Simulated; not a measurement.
CH₆FGaSi, SMILES `[CH3][Ga]([F])[SiH3]` from Hartree–Fock to CCSD(T)

```xyz
10

C    -1.137   -0.638   -1.530
Ga   -0.477    0.437   -0.033
F    -1.495    1.848    0.304
Si    1.415    0.261    1.449
H    -2.197   -0.441   -1.693
H    -0.985   -1.704   -1.355
H    -0.593   -0.368   -2.440
H     1.618    1.504    2.237
H     1.200   -0.874    2.389
H     2.651   -0.026    0.671
```

Total charge 0; spin multiplicity 1. Correlated methods include outer-core shells of Ga, which these sets cover unevenly. Scalar relativity is left out up to krypton. Geometry: relaxed with PBE0-D4/def2-TZVP. Frozen core, restricted reference.

```json
{"basis": "def2-SVP", "HF (Eh)": "-2352.57847", "MP2 corr.": "-0.64727"}
{"basis": "def2-TZVPP", "HF (Eh)": "-2353.10137", "MP2 corr.": "-0.78575"}
{"basis": "def2-QZVPP", "HF (Eh)": "-2353.15740", "MP2 corr.": "-1.07828"}
```

Problem. Estimate the CCSD correlation energy and the (T) correction in each basis where they were run (hartree).

Solution. 
| basis | CCSD corr. | (T) |
| --- | --- | --- |
| def2-SVP | -0.68137 | -0.01773 |
| def2-TZVPP | -0.81899 | -0.02898 |

Wall-clock times of runs on this molecule (10 atoms): PBE0-D4/def2-SVP single point, 1.4 s; CCSD(T)/def2-SVP single point, 6 s; MP2/def2-QZVPP single point, 22 s; CCSD(T)/def2-TZVPP single point, 2.5 min. They ran on 4 threads (processor not recorded). The program was a development build.
